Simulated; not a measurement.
Species: Ac2+. Configuration: [Rn] 7s1.

Calculated with a radial shooting solver on a logarithmic mesh with Libxc functionals: Dirac Kohn-Sham, revPBE, spin-unpolarised, spherical densities, point nucleus.

Energy parts (eV):
total: -701671.32
kinetic: 846385.24
electron-nucleus: -1798170.22
Hartree: 262376.66
exchange-correlation: -12262.99

Orbitals (lengths in bohr, moments of r in powers of bohr; r(max) is where P^2 peaks; r(90%) holds 90 % of the orbital's charge):
orbital  occ.  eigenvalue (eV)  r(90%)   <1/r>    r(max)
1s1/2       2        -106907.6  0.0264   116.1  0.008600
2s1/2       2        -19725.59  0.0938   29.12   0.05100
2p1/2       2        -18995.02  0.0815   29.01   0.03671
2p3/2       4        -15743.74  0.0945   21.93   0.04527
3s1/2       2        -4928.273   0.228   10.62    0.1438
3p1/2       2        -4597.813   0.220   10.52    0.1334
3p3/2       4        -3855.354   0.244   8.649    0.1504
3d3/2       4        -3328.046   0.219   8.552    0.1160
3d5/2       6        -3174.967   0.226   8.163    0.1206
4s1/2       2        -1234.913   0.483   4.541    0.3208
4p1/2       2        -1087.811   0.488   4.427    0.3172
4p3/2       4        -897.6415   0.538   3.785    0.3507
4d3/2       4        -662.1607   0.550   3.600    0.3393
4d5/2       6        -626.9255   0.566   3.464    0.3491
4f5/2       6        -318.3902   0.587   3.180    0.3000
4f7/2       8        -309.5158   0.595   3.129    0.3043
5s1/2       2        -275.6472    1.01   1.982    0.6750
5p1/2       2        -220.3873    1.07   1.868    0.6979
5p3/2       4        -177.7684    1.18   1.633    0.7700
5d3/2       4         -97.4317    1.38   1.403    0.8439
5d5/2       6         -91.2608    1.42   1.353    0.8683
6s1/2       2         -54.2582    2.27  0.8280     1.464
6p1/2       2         -38.8452    2.57  0.7304     1.610
6p3/2       4         -31.9395    2.88  0.6402     1.798
6d3/2       0         -14.5302    4.22  0.4457     2.400
6d5/2       0         -13.9481    4.37  0.4299     2.485
7s1/2       1         -14.5075    5.27  0.3417     3.409
7p1/2       0         -10.9680    6.23  0.2883     3.992
7p3/2       0          -9.8552    6.80  0.2612     4.421

The highest occupied level is 7s1/2 at -14.508 eV. The configuration is held as typed, so some empty levels lie below it. Summed over all electrons, <r^2> = 67.96 bohr^2, which gives a Langevin (diamagnetic) susceptibility term of -53.8 x 10^-6 cm^3/mol.

The calculation behind this took 0.23 s on one thread (processor not recorded).
